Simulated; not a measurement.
Effect of the nuclear size on the mendelevium ion Md2+, [Rn] 5f13. Method: Dirac Kohn-Sham, exchange-only LDA, spin-unpolarised, spherical densities, finite nucleus; open shells are shared between the two j in proportion to 2j + 1; Fermi nuclear charge, rms radius 5.89 fm; computed with a radial shooting solver on a logarithmic mesh with Libxc functionals. The rms radius is varied about that value; shifts are against it.

| rms radius (fm) | total energy shift (eV) | density at nucleus (e/bohr^3) | 1s1/2 shift (meV) | 2s1/2 shift (meV) | 5p1/2 shift (meV) | 6s1/2 shift (meV) | 6p1/2 shift (meV) | 5f7/2 shift (meV) | 7s1/2 (empty) shift (meV) |
|---|---|---|---|---|---|---|---|---|---|
| 4.967 | -258 | 1.492e+07 | -96800 | -18000 | -36.0 | -67.1 | -6.00 | 3.67 | -8.53 |
| 5.3088 | -164 | 1.423e+07 | -61600 | -11500 | -22.9 | -42.7 | -3.83 | 2.34 | -5.43 |
| 5.8921 | 0 | 1.322e+07 | 0.000 | 0.000 | 0.000 | 0.000 | 0.000 | 0.000 | 0.000 |
| 6.2221 | 95.1 | 1.272e+07 | 35700 | 6650 | 13.3 | 24.7 | 2.22 | -1.36 | 3.14 |
| 7.2414 | 398 | 1.142e+07 | 149000 | 27800 | 56.1 | 103 | 9.35 | -5.68 | 13.1 |

Slopes of the eigenvalues against <r^2> in GHz/fm^2, as finite differences over the two radii next to the reference (eigenvalue slopes, not the field-shift constants of lines): 1s1/2 2230000, 2s1/2 416000, 5p1/2 833, 6s1/2 1550, 6p1/2 139, 5f7/2 -84.8, 7s1/2 (empty) 197.

Timing: 5 timed runs behind this took 0.21 to 0.22 s of wall time each (median 0.21 s), on one thread (processor not recorded).
